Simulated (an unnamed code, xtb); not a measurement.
## Relative energy of two isomers of C3H10OSSi2

Structure X: `S[SiH2]O[SiH2]C1CC1`, a singlet. Structure Y: `CS[Si@@H]1CC[SiH2]O1`, a singlet. Both are isolated molecules in the gas phase, relaxed with B3LYP/def2-SVP; each stands in its lowest conformer found.

Question: Which of the two would you expect CCSD(T)/def2-SVP + ΔMP2/def2-TZVPP electronic energies to favour?

Answer: Structure Y; the calculation gives E(Y) − E(X) = −0.974 eV.

The same difference at several levels:

| level | geometry | E(Y) − E(X) (eV) | departure from the last row (eV) | job, with rough time for the two |
| --- | --- | --- | --- | --- |
| B3LYP/def2-SVP | B3LYP/def2-SVP | −0.817 | +0.157 | optimisation, 2.4 min |
| HF/def2-SVP | B3LYP/def2-SVP | −0.633 | +0.341 | part of the CCSD(T) run |
| MP2/def2-SVP | B3LYP/def2-SVP | −0.783 | +0.191 | part of the CCSD(T) run |
| CCSD(T)/def2-SVP | B3LYP/def2-SVP | −0.776 | +0.198 | single point |
| CCSD(T)/def2-SVP + ΔMP2/def2-TZVPP | B3LYP/def2-SVP | −0.974 |  | single point, 96 s |

As drawn, Y has 1 C–S, 1 C–Si, 2 C–H in place of 2 C–C, 1 S–H, 1 Si–H. Structure X has a 3-membered ring, Y a 5-membered ring.

The levels shown agree on the order. The largest departure from CCSD(T)/def2-SVP + ΔMP2/def2-TZVPP is that of HF/def2-SVP, 0.341 eV. Levels run at GFN2-xTB geometries aren't shown. The last row adds to CCSD(T) the change of the MP2 difference between the two basis sets, here −0.198 eV, a large step that makes the value less sure.

With thermal terms from frequencies at re-optimised GFN2-xTB minima (ideal gas, soft modes damped towards free rotors, one conformer each, 298.15 K, 1 atm): on the last row, ΔE + ΔZPE = −0.811, ΔH = −0.836, ΔG = −0.759 eV.

The correlated steps freeze 19 core orbitals. Mirror images aren't counted in ΔG. Programs: unnamed code, xtb 6.7.1; the last row on 4 threads of Arm Neoverse V1 on a shared host.
